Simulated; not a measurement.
Reactions of C$_{3}$H$_{6}$S$_{2}$ (`S=CCCS`).

Program: an electronic-structure code. Geometries: PBE0-D4/def2-TZVP. ΔE: electronic, gas phase. CCSD(T)/CBS adds triple-zeta CCSD(T) − MP2 to the extrapolated MP2 energy (def2 sets, frozen cores). This one scheme is used for every species. Functionals use def2-TZVPP. def2 core potentials past Kr. For Sn outer-core shells are correlated without core-valence functions, which leaves a few kJ/mol of doubt a bond. One conformer a species, not always the lowest. Close contacts that the SMILES don't draw, and that count in the energies: S···B 2.15 Å in `CBCS`.

```csv
reaction,CCSD(T)/CBS(def2) (kJ/mol)
`S=CCCS` + CH₃OH → `COCC=S` + CH₃SH,?
`S=CCCS` + `BC` → `CBCS` + `CC=S`,-67
`S=CCCS` + `CCN` → `CCNC=S` + `CCS`,-62
`S=CCCS` + H₂S → `SCCS` + `C=S`,28
`S=CCCS` + CH₃OH → `COCS` + `CC=S`,24
`S=CCCS` + CH₄ → `CCC=S` + CH₃SH,9
`S=CCCS` + H₂O → `OC=S` + `CCS`,9
`S=CCCS` + `[SnH4]` → `SC[CH2][SnH3]` + `C=S`,?
```

(1) Fill in the missing values. (Estimate.)

Largest T1 diagnostic: 0.018, for `OC=S`.

## Answers

(1) The calculation gave: `S=CCCS` + CH₃OH → `COCC=S` + CH₃SH: +39.5 kJ/mol; `S=CCCS` + `[SnH4]` → `SC[CH2][SnH3]` + `C=S`: +0.8 kJ/mol.

Wall-clock times of runs on species here (3 to 12 atoms): PBE0-D4/def2-TZVPP single point (20 runs), 0.2 to 6.5 s each; PBE0-D4/def2-TZVP vibrational analysis (15 runs), 0.8 s to 3.7 min each. They ran on 2 to 4 threads of various AMD EPYC, Arm Neoverse and Intel Xeon processors (where recorded). Some hosts were shared, and the program was a development build.
